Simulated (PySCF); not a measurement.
Order these species by their calculated properties.

Each SMILES stands for a single optimised conformer of the isolated species (atoms past krypton carry core potentials, spin–orbit coupling is left out); the electronic structure was computed with PySCF and density fitting.

Dipoles, sizes and rotational constants follow the conformer. The torsions of the flexible species, by atom-mapped SMILES:
- `[CH3:1][CH:2]([CH3:3])[c+:4]1[cH:5][cH:6]1`: C1–C2–C4–C5 -25°
- `[H]/[N:1]=[CH:2]\[SiH2:3][CH:4]=[O:5]`: N1–C2–Si3–C4 -116°, C2–Si3–C4–O5 116°
- `[F:1][B:2]([F:3])[CH:4]1[CH:5]=[CH:6]1`: F1–B2–C4–C5 -150°
- `[CH3:1][CH2:2][SiH2:3][OH:4]`: C1–C2–Si3–O4 177°, H–O4–Si3–C2 60°
- `[F:1][CH:2]([F:3])[C:4]1=[CH:5][CH:6]=[CH:7][C:8]12[CH2:9][CH2:10]2`: F1–C2–C4–C5 119°
- `[CH3:1][O:2][SiH2:3][C:4]#[N:5]`: C1–O2–Si3–C4 60°
- `[CH3:1][O:2][SiH2:3][CH3:4]`: C1–O2–Si3–C4 180°
- `[CH3:1][CH2:2][O:3][SiH3:4]`: C1–C2–O3–Si4 180°
- `[CH:1]#[C:2][C+:3]([CH3:4])[CH2:5][CH3:6]`: C2–C3–C5–C6 180°

The conformers of `CC[C@H]1COS(=O)(=O)O1` and `C=C1CCC[C@H](C(=O)O)C1` aren't listed.

(1) Rank by HOMO energy, lowest first (B3LYP/def2-SVPD at PBE0-D3(BJ)/def2-SVP geometries).
A. `C#[C][Cd][CH3]`
B. `O1[C@H](COS1(=O)=O)CC`
C. `CC#CB(F)F`
D. `CC#[N]->[Cu][C]#N`
E. `CC(C)[c+]1cc1`

(2) Rank by lowest singlet excitation, highest first (TDDFT B3LYP/def2-SVPD at PBE0-D3(BJ)/def2-SVP geometries).
A. `[H]/N=C\[SiH2]C=O`
B. `CC#CB(F)F`
C. `CC(C)[c+]1cc1`
D. `FB(F)C1C=C1`

(3) By how much do the two ends of that ranking differ?

(4) Rank by smallest rotational constant, lowest first (PBE0-D3(BJ)/def2-SVP).
A. `FC(F)C1=CC=CC12CC2`
B. `CC#[N]->[Cu][C]#N`
C. `CC(C)[c+]1cc1`
D. `CC[SiH2]O`
E. `B(F)(C1C=C1)F`

(5) By how much do the two ends of that ranking differ?

(6) Rank by vertical ionisation energy, lowest first (ΔSCF B3LYP/def2-SVPD at PBE0-D3(BJ)/def2-SVP geometries).
A. `CC#CB(F)F`
B. `[C@@H]1(COS(=O)(=O)O1)CC`
C. `C#[C][Cd][CH3]`
D. `C=C1CCC[C@H](C(=O)O)C1`
E. `[H]/N=C\[SiH2]C=O`

(7) By how much do the two ends of that ranking differ?

(8) Rank by lowest triplet excitation (Tamm–Dancoff), lowest first (TDA B3LYP/def2-SVPD at PBE0-D3(BJ)/def2-SVP geometries).
A. `CC[C@H]1COS(=O)(=O)O1`
B. `CC#CB(F)F`
C. `C#[C][Cd][CH3]`
D. `[H]/N=C\[SiH2]C=O`
E. `C=C1CCC[C@H](C(=O)O)C1`

(9) Rank by electronic spatial extent ⟨r²⟩ about the centre of nuclear charge, highest first (CAM-B3LYP/def2-SVPD at PBE0-D3(BJ)/def2-SVP geometries).
A. `FC(F)C1=CC=CC12CC2`
B. `CC[SiH2]O`
C. `C#C[C+](C)CC`
D. `CO[SiH2]C#N`
E. `CCO[SiH3]`
F. `CO[SiH2]C`

(10) By how much do the two ends of that ranking differ?

## Answers

(1) E (-14.03 eV), B (-8.64 eV), C (-7.99 eV), A (-7.39 eV), D (-7.01 eV).

(2) C (6.00 eV), D (5.70 eV), B (5.03 eV), A (3.16 eV).

(3) By 2.84 eV, between `CC(C)[c+]1cc1` and `[H]/N=C\[SiH2]C=O`.

(4) B (0.834 GHz), A (0.953 GHz), C (2.040 GHz), E (2.157 GHz), D (2.576 GHz).

(5) By 1.742 GHz, between `CC[SiH2]O` and `CC#[N]->[Cu][C]#N`.

(6) D (9.02 eV), E (9.20 eV), C (10.04 eV), A (10.61 eV), B (10.76 eV).

(7) By 1.74 eV, between `CC[C@H]1COS(=O)(=O)O1` and `C=C1CCC[C@H](C(=O)O)C1`.

(8) D (2.49 eV), E (4.33 eV), B (4.49 eV), C (4.66 eV), A (6.92 eV).

(9) A (1287 bohr²), C (696 bohr²), D (603 bohr²), E (545 bohr²), B (518 bohr²), F (504 bohr²).

(10) By 783 bohr², between `FC(F)C1=CC=CC12CC2` and `CO[SiH2]C`.

Wall time of the runs: TDDFT B3LYP/def2-SVPD (8 runs, 8 to 22 atoms), 23 s to 4.7 min each; PBE0-D3(BJ)/def2-SVP geometry optimisation (5 runs, 9 to 18 atoms), 17 s to 2.9 min each; TDDFT CAM-B3LYP/def2-SVPD (6 runs, 10 to 18 atoms), 35 s to 2.6 min each. They ran on one thread of various Arm Neoverse processors (where recorded). This isn't a like-for-like benchmark. Some hosts were shared with other jobs, which can slow a run.
